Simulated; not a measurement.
CH$_{5}$FOSSi, SMILES `OC(F)([SiH3])S`, relaxed with RKS PBE0-D4/def2-TZVP in the Gaussian-basis code of the program from a PBE-D4/def2-SVP geometry. The force threshold is 0.005 eV/Å; the program also tests the step.

Charge 0, multiplicity 1.

Start:

```xyz
10

O     1.006    0.729    1.230
C    -0.062    0.214    0.544
F    -0.847   -0.603    1.371
Si    0.561   -0.847   -0.943
S    -1.150    1.627   -0.036
H     0.659    1.355    1.903
H     1.397   -1.987   -0.433
H    -0.650   -1.383   -1.649
H     1.366    0.023   -1.862
H    -2.280    0.873   -0.125
```

```tsv
step	energy (eV)	largest force (eV/Å)	largest move (Å)
1	-24585.0451	0.790	0.000
2	-24585.0816	0.333	0.033
3	-24585.0884	0.077	0.040
4	-24585.0892	0.043	0.026
5	-24585.0893	0.055	0.028
6	-24585.0896	0.006	0.006
7	-24585.0896	0.003	0.001
```

End:

```xyz
10

O     1.002    0.733    1.218
C    -0.068    0.211    0.548
F    -0.818   -0.590    1.399
Si    0.542   -0.839   -0.934
S    -1.143    1.591   -0.009
H     0.682    1.340    1.900
H     1.369   -1.966   -0.437
H    -0.667   -1.349   -1.626
H     1.329    0.040   -1.830
H    -2.226    0.829   -0.229
```

Run time 22 s (4 threads of an Arm Neoverse V2 on a shared host); peak host memory 0.53 GiB.
